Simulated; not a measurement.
Pa69+, configuration [Ar] 3d4 (the NIST ground configuration). All-electron calculation, Dirac Kohn-Sham, exchange-only PBE, spin-unpolarised, spherical densities, finite nucleus; open shells fill j = l - 1/2 first; Fermi nuclear charge, rms radius 5.6995 fm. Program: a radial shooting solver on a logarithmic mesh with Libxc functionals.

Normalised radial functions P(r) = r R(r) (large component), r in bohr:

```
   r/bohr * 2p1/2, o 3s1/2, + 3d3/2 (the largest magnitude, 4.28, reaches the edge; | marks zero, & curves that meet)
 0.001406                             + * o
 0.001773                             + *  o
 0.002236                             +  *  o
  0.00282                             +  *  o
 0.003556                             +   *  o
 0.004521                             +    * o
 0.005701                             +      &
  0.00719                             +      o *
 0.009067                             +     o    *
  0.01143                             +   o         *
  0.01442                             |&               *
  0.01833                           o |+                   *
  0.02312                       o     | +                     *
  0.02916                    o        |   +                     *
  0.03677                  o          |     +                    *
  0.04637                   o         |        +                *
  0.05848                        o    |           +         *
  0.07434                             |  o           +*
  0.09375                             |         * o     +
   0.1182                             |    *            &
   0.1491                             | *             + o
    0.188                             *          +  o
    0.239                             *     +o
   0.3015                             * +o
   0.3802                             *&
   0.4794                             &
   0.6046                             &
   0.7625                             &
```

2p1/2: eigenvalue -25458 eV, 0 radial nodes, <r> = 0.0463 bohr, 90 % of the charge inside 0.0783 bohr. 3s1/2: eigenvalue -9948.6 eV, 2 radial nodes at r = 0.0160, 0.0688 bohr, <r> = 0.143 bohr, 90 % of the charge inside 0.211 bohr. 3d3/2: eigenvalue -8327.2 eV, 0 radial nodes, <r> = 0.128 bohr, 90 % of the charge inside 0.196 bohr.

Run time: the calculation behind this took 0.07 s on one thread (processor not recorded).
